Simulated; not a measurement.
All-electron atom: At4+ in [Hg] 6p1. Calculated with a radial shooting solver on a logarithmic mesh with Libxc functionals: Dirac Kohn-Sham, BLYP, spin-unpolarised, spherical densities, finite nucleus; open shells fill j = l - 1/2 first; Fermi nuclear charge, rms radius 5.5391 fm.

Spin-orbit splittings of the eigenvalues, e(l+1/2) - e(l-1/2), with zeta = 2 splitting/(2l+1) and mean radii in bohr:

\begin{tabular}{lrrrrr}
shell & occ. & splitting (eV) & zeta (eV) & <r> j=l-1/2 & <r> j=l+1/2 \\ \hline
2p & 6 & 2600 & 1734 & 0.05196 & 0.06125 \\
3p & 6 & 586.2 & 390.8 & 0.1559 & 0.1728 \\
3d & 10 & 123.3 & 49.32 & 0.1498 & 0.1548 \\
4p & 6 & 146.4 & 97.62 & 0.3632 & 0.3983 \\
4d & 10 & 27.31 & 10.92 & 0.4000 & 0.4110 \\
4f & 14 & 6.498 & 1.857 & 0.4148 & 0.4207 \\
5p & 6 & 29.96 & 19.97 & 0.8337 & 0.9188 \\
5d & 10 & 3.993 & 1.597 & 1.091 & 1.125 \\
6p & 1 & 4.593 & 3.062 & 2.048 & 2.244 \\
\end{tabular}

Cost: the calculation behind this took 0.19 s of wall time on one thread (processor not recorded).
